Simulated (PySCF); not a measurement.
Isomers of C5H10O2Si2, mass 158.022 u with the commonest isotopes. Computed with PBE0/pcSseg-1 in PySCF (dipole) on a GFN2-xTB geometry, gas phase. One conformer each, none proved a minimum here; rigid rotors.

Task: Order these by rotational constant B, smallest first.
A. `[CH2:1]=[CH:2][O:3]/[C:4]([SiH3:5])=[C:6](/[SiH3:7])[CH:8]=[O:9]` with C1–C2–O3–C4 160°, C2–O3–C4–Si5 155°, C4–C6–C8–O9 169°
B. `[CH:1]#[C:2][C:3](=[O:4])[O:5][Si@@H:6]([CH3:7])[CH2:8][SiH3:9]` with C2–C3–O5–Si6 180°, C3–O5–Si6–C7 65°, O5–Si6–C8–Si9 53°
C. `[CH2:1]=[C:2]([CH3:3])[Si@@H:4]1[CH2:5][SiH2:6][C:7](=[O:8])[O:9]1` with C1–C2–Si4–C5 103°
D. `[CH3:1][C:2](=[O:3])[O:4][C@H:5]1[CH:6]=[CH:7][SiH2:8][SiH2:9]1` with C1–C2–O4–C5 180°, C2–O4–C5–C6 -159°, O4–C5–C6–C7 148°, C6–C7–Si8–Si9 -11°, C7–Si8–Si9–C5 16°, O4–C5–Si9–Si8 -145°

Result: D (734.7 MHz), B (759.2 MHz), C (789.8 MHz), A (957.1 MHz).

Task: Order these by radius of gyration √(Σ m r²/M), smallest first.
A. `[CH2:1]=[C:2]([CH3:3])[Si@@H:4]1[CH2:5][SiH2:6][C:7](=[O:8])[O:9]1` with C1–C2–Si4–C5 103°
B. `[CH2:1]=[CH:2][O:3]/[C:4]([SiH3:5])=[C:6](/[SiH3:7])[CH:8]=[O:9]` with C1–C2–O3–C4 160°, C2–O3–C4–Si5 155°, C4–C6–C8–O9 169°
C. `[CH3:1][CH2:2][Si@H:3]1[C:4](=[O:5])[CH:6]=[C:7]1[O:8][SiH3:9]` with C1–C2–Si3–C4 -153°, C6–C7–O8–Si9 1°
D. `[CH3:1][C:2](=[O:3])[O:4][C@H:5]1[CH:6]=[CH:7][SiH2:8][SiH2:9]1` with C1–C2–O4–C5 180°, C2–O4–C5–C6 -159°, O4–C5–C6–C7 148°, C6–C7–Si8–Si9 -11°, C7–Si8–Si9–C5 16°, O4–C5–Si9–Si8 -145°

Result: A (2.283 Å), D (2.325 Å), B (2.407 Å), C (2.489 Å).

Task: Order these by out-of-plane moment Σ m c² = (Ia + Ib − Ic)/2, smallest first.
A. `[CH2:1]=[CH:2][O:3]/[C:4]([SiH3:5])=[C:6](/[SiH3:7])[CH:8]=[O:9]` with C1–C2–O3–C4 160°, C2–O3–C4–Si5 155°, C4–C6–C8–O9 169°
B. `[CH:1]#[C:2][C:3](=[O:4])[O:5][Si@@H:6]([CH3:7])[CH2:8][SiH3:9]` with C2–C3–O5–Si6 180°, C3–O5–Si6–C7 65°, O5–Si6–C8–Si9 53°
C. `[CH2:1]=[C:2]([CH3:3])[Si@@H:4]1[CH2:5][SiH2:6][C:7](=[O:8])[O:9]1` with C1–C2–Si4–C5 103°
D. `[CH3:1][C:2](=[O:3])[O:4][C@H:5]1[CH:6]=[CH:7][SiH2:8][SiH2:9]1` with C1–C2–O4–C5 180°, C2–O4–C5–C6 -159°, O4–C5–C6–C7 148°, C6–C7–Si8–Si9 -11°, C7–Si8–Si9–C5 16°, O4–C5–Si9–Si8 -145°
E. `[CH3:1][CH2:2][Si@H:3]1[C:4](=[O:5])[CH:6]=[C:7]1[O:8][SiH3:9]` with C1–C2–Si3–C4 -153°, C6–C7–O8–Si9 1°

Result: A (14.29 u·Å²), D (20.25 u·Å²), E (28.31 u·Å²), B (39.31 u·Å²), C (57.96 u·Å²).

| SMILES | point group | Ia (u·Å²) | Ib (u·Å²) | Ic (u·Å²) | κ | μa (D) | μb (D) | μc (D) |
| --- | --- | --- | --- | --- | --- | --- | --- | --- |
| C=CO/C([SiH3])=C(/[SiH3])C=O | C1 | 401.54 | 528.05 | 901.01 | 0.14 | 2.28 | 1.77 | 0.13 |
| CC(=O)O[C@H]1C=C[SiH2][SiH2]1 | C1 | 186.35 | 687.87 | 833.72 | -0.88 | 1.51 | 1.63 | 0.16 |
| C=C(C)[Si@@H]1C[SiH2]C(=O)O1 | C1 | 241.96 | 639.86 | 765.89 | -0.82 | 2.88 | 3.84 | 0.59 |
| CC[Si@H]1C(=O)C=C1O[SiH3] | C1 | 373.92 | 633.07 | 950.38 | -0.35 | 2.60 | 3.18 | 0.12 |
| C#CC(=O)O[Si@@H](C)C[SiH3] | C1 | 354.08 | 665.66 | 941.13 | -0.50 | 1.19 | 0.53 | 1.64 |

Run times: 5 timed runs behind this (PBE0/pcSseg-1 NMR shielding; inputs of 19 atoms) needed 45 s to 2.1 min of wall time each (median 60 s), on one thread of various Arm Neoverse and Intel Xeon processors. The hosts were shared, so the times are rough.
